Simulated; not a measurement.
Calculated with an electronic-structure code (gas phase, PBE0-D4/def2-TZVP geometries, no zero-point term in ΔE). CCSD(T)/CBS adds triple-zeta CCSD(T) − MP2 to the extrapolated MP2 energy (def2 sets, frozen cores). Functionals use def2-TZVPP. B3LYP here is the variant with VWN-RPA as its local correlation; programs differ in this. Each species was taken in one conformer, which may not be the lowest.

`F[SiH2]OC[SiH3]` + `BN(C)[SiH2]F` → `CN([SiH2]F)[SiH2]F` + `BOC[SiH3]`  (redistribution)

`F[SiH2]OC[SiH3]`:

```xyz
12

F    -1.191   -2.759    0.720
Si   -1.720   -1.281    0.424
O    -0.518   -0.196    0.568
C     0.581   -0.098   -0.333
Si    1.401    1.593   -0.124
H    -2.729   -0.936    1.443
H    -2.238   -1.302   -0.965
H     1.306   -0.896   -0.131
H     0.249   -0.224   -1.373
H     0.425    2.666   -0.441
H     1.880    1.753    1.272
H     2.554    1.678   -1.060
```

`BN(C)[SiH2]F`:

Z-matrix (Å, degrees):
```
C
N 1 1.462
H 1 1.094 2 111.0
H 1 1.090 2 109.6 3 119.9
H 1 1.093 2 111.0 3 -120.2
Si 2 1.733 1 117.0 3 56.0
B 2 1.399 1 121.9 3 -123.6
F 6 1.599 2 109.4 1 64.4
H 6 1.482 2 109.4 1 -51.0
H 6 1.474 2 109.7 1 -176.2
H 7 1.197 2 119.1 1 -179.1
H 7 1.198 2 119.4 1 1.2
```

`CN([SiH2]F)[SiH2]F`:

```xyz
13

C     0.932   -0.913    0.766
N     0.039   -0.071   -0.040
Si   -1.632   -0.444   -0.020
F    -2.301   -0.105    1.394
Si    0.723    1.297   -0.811
F     1.130    2.433    0.241
H     1.937   -0.931    0.334
H     0.567   -1.944    0.793
H     1.011   -0.554    1.796
H    -2.315    0.367   -1.049
H    -1.804   -1.904   -0.198
H     1.988    0.898   -1.470
H    -0.275    1.873   -1.735
```

`BOC[SiH3]`:

```xyz
11

B    -1.953   -0.034    0.741
O    -1.121    0.288   -0.258
C     0.215    0.721   -0.025
Si    1.445   -0.552   -0.695
H    -3.048   -0.403    0.433
H    -1.589    0.055    1.885
H     0.354    1.679   -0.536
H     0.384    0.889    1.046
H     1.255   -1.843    0.016
H     1.235   -0.752   -2.151
H     2.824   -0.048   -0.455
```

Task: Is it downhill or uphill in electronic energy at CCSD(T)/CBS, and by how much? (Best estimate.)

Result: Computed: Uphill: ΔE = +0.29 eV.

Task: What do these levels give: PBE0-D4, B3LYP-D4, ωB97M-V, B2PLYP, PBE, B3LYP, HF/def2-TZVPP, CCSD/def2-TZVPP, HF/def2-QZVPP, MP2/def2-QZVPP, HF/CBS(def2), CCSD/CBS(def2)? (Best estimate.)

Result: Computed: PBE0-D4 0.26, B3LYP-D4 0.28, ωB97M-V 0.27, B2PLYP 0.30, PBE 0.26, B3LYP 0.30, HF/def2-TZVPP 0.34, CCSD/def2-TZVPP 0.30, HF/def2-QZVPP 0.34, MP2/def2-QZVPP 0.30, HF/CBS(def2) 0.34, CCSD/CBS(def2) 0.30 eV.

Largest T1 diagnostic among the species: 0.014.

In def2-TZVPP, CCSD(T) changes the Hartree–Fock value by −0.06 eV (the triples alone add −0.01 eV) and MP2 changes it by −0.05 eV.

Wall times of runs on species here (11 to 13 atoms): PBE0-D4/def2-TZVPP single point (4 runs), 2.9 to 11 s each on 2 to 4 threads, plus one NVIDIA H100 GPU for one of the runs; B3LYP-D4/def2-TZVPP single point (4 runs), 4.5 to 12 s each on 2 to 4 threads, plus one NVIDIA H100 GPU for one of the runs; wB97M-V/def2-TZVPP single point (4 runs), 12 to 14 s each on 2 to 4 threads, plus one NVIDIA H100 GPU for one of the runs; MP2/def2-QZVPP single point (4 runs), 16 to 30 s each on 2 to 4 threads, plus one NVIDIA H100 GPU for one of the runs; PBE0-D4/def2-TZVP vibrational analysis, 2.8 min on 2 threads; CCSD(T)/def2-TZVPP single point (4 runs), 17 s to 7.7 min each on 2 to 4 threads, plus one NVIDIA H100 GPU for one of the runs. They ran on AMD EPYC 7R13 or Arm Neoverse V1. The hosts and some GPUs were shared, and the program was a development build.
